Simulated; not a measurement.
`[SiH3]C1=CN1[SiH3]` + `[CH3][AlH][SiH2]S` → `[CH3][AlH][SiH2]S[SiH3]` + `[SiH3]C1=CN1`  (ligand exchange at the Si–N bond)

Isolated molecules relaxed with PBE0-D4/def2-TZVP; ΔE leaves out vibrations. CBS: MP2 limit from def2 TZ/QZ plus the TZ coupled-cluster correction, frozen cores. Each species was taken in one conformer, which may not be the lowest. Close contacts that the SMILES don't draw, and that count in the energies: H···Al 1.98 Å in `[CH3][AlH][SiH2]S[SiH3]`.

| species | MP2/CBS(def2) energy (Eh) |
| --- | --- |
| `[SiH3]C1=CN1[SiH3]` | -712.96179 |
| `[CH3][AlH][SiH2]S` | -971.06232 |
| `[CH3][AlH][SiH2]S[SiH3]` | -1261.35193 |
| `[SiH3]C1=CN1` | -422.69385 |

Question: Work out ΔE.

Answer: ΔE = (-1261.35193) + (-422.69385) − (-712.96179) − (-971.06232) = -0.02167 Eh = -56.9 kJ/mol. CCSD(T)/CBS gives -55.8 kJ/mol.

Largest T1 diagnostic among the species: 0.014.

The D4 term adds −8.9 kJ/mol with B3LYP and −4.7 kJ/mol with PBE0; it sums over pairs of atoms, weighted by their polarisabilities, and B3LYP, whose exchange is more repulsive, gets the larger term. In def2-TZVPP, CCSD(T) changes the Hartree–Fock value by −26.9 kJ/mol (the triples alone add −3.7 kJ/mol) and MP2 changes it by −28.0 kJ/mol.

B3LYP here is the variant with VWN-RPA as its local correlation; programs differ in this.

Wall-clock times of runs on species here (9 to 14 atoms): PBE0-D4/def2-TZVPP single point (4 runs), 3 to 5 s each; PBE0-D4/def2-TZVP vibrational analysis (2 runs), 2.1 to 3.8 min each. They ran on 2 to 4 threads of Arm Neoverse V1 or Arm Neoverse V2 (where recorded). Some hosts were shared with other jobs. The program was a development build.
